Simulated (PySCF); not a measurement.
Identify the unknown among the candidates.

All candidates are C6H4F2.

| technique | computed result |
| --- | --- |
| Rotational structure | rotational constants A, B, C: 3.774, 1.763, 1.202 GHz [GFN2-xTB] |
| UV, first state | lowest singlet excitation: 5.47 eV (226 nm, f = 0.013) [TDDFT PBE0/def2-SVPD] |
| Triplet | lowest triplet excitation (Tamm–Dancoff): 4.17 eV [TDA PBE0/def2-SVPD] |
| Dipole | 1.57 D [PBE0/def2-SVPD] |
| Polarisability | 66.9 au [PBE0/def2-SVPD] |
| UV, strongest line | among the 8 lowest singlet transitions: S4 at 7.24 eV (171 nm, f = 0.562) [TDDFT PBE0/def2-SVPD] |

Electronic properties: PySCF, gas phase, density fitting. Levels stand in brackets. Geometry: GFN2-xTB; no solvent, vibrations or thermal averaging.

Question: Which candidate is it?
A. `Fc1cccc(F)c1`
B. `C#CC#CCC(F)F`
C. `C#CCC#CC(F)F`

Answer: A. It is `Fc1cccc(F)c1`. Numbering: `[F:1][c:2]1[cH:3][cH:4][cH:5][c:6]([F:7])[cH:8]1`. Its formula, C6H4F2, gives 4 degrees of unsaturation: 1 ring and 3 π bonds in the structure found (Kekulé form). The optimised geometry has point group C2v and is an asymmetric top.

The others, at the same levels:
- `C#CCC#CC(F)F` fails: its computed lowest singlet excitation is 6.35 eV (195 nm, f = 0.000) (against 5.47 eV), lowest triplet excitation (Tamm–Dancoff) is 5.18 eV (against 4.17 eV) and strongest line among the 8 lowest singlet transitions is S5 at 6.93 eV (179 nm, f = 0.027) (against S4 at 7.24 eV).
- `C#CC#CCC(F)F` fails: its computed lowest singlet excitation is 4.76 eV (261 nm, f = 0.000) (against 5.47 eV), lowest triplet excitation (Tamm–Dancoff) is 3.81 eV (against 4.17 eV) and static isotropic polarisability is 77.5 au (against 66.9 au).

Each candidate is one conformer, not necessarily the lowest. Dipoles, sizes and rotational constants follow the conformer. The torsions of the flexible species, by atom-mapped SMILES:
- `[CH:1]#[C:2][C:3]#[C:4][CH2:5][CH:6]([F:7])[F:8]`: C4–C5–C6–F7 -72°

Time and hardware: 3 timed runs behind this (TDDFT PBE0/def2-SVPD; inputs of 12 atoms) took 39 to 51 s of wall time each, on one thread of Arm Neoverse N1 (where recorded). Some hosts were shared with other jobs.
